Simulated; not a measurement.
The multiplicity was assumed; other spin states weren't computed. The geometry has D5h symmetry (within 0.05 Å) and had no frequency check at the DFT level, so a distortion to lower symmetry isn't ruled out.

B3LYP has the VWN-RPA correlation part, as in Gaussian. 

Cartesian coordinates (Å):
```xyz
11

Fe     0.0000     0.0000     0.0000
P      1.0709     1.4764     1.6175
P     -1.0732     1.4765     1.6158
P     -1.7359    -0.5627     1.6165
P     -0.0012    -1.8229     1.6185
P      1.7334    -0.5628     1.6190
P      1.0762     1.4725    -1.6175
P     -1.0679     1.4768    -1.6191
P     -1.7346    -0.5611    -1.6184
P     -0.0024    -1.8247    -1.6166
P      1.7348    -0.5679    -1.6158
```
Charge 0, spin multiplicity 1.

Question: Predict the total energy, dipole moment and vertical ionisation energy (Delta-SCF) from the program with B3LYP-D3(BJ)/def2-SVPD // PBE-D3(BJ)/def2-SVP.

Answer: 
The total energy is -127253.67 eV and the dipole moment comes out as 0.00 D. The vertical ionisation energy (Delta-SCF) is 7.72 eV.
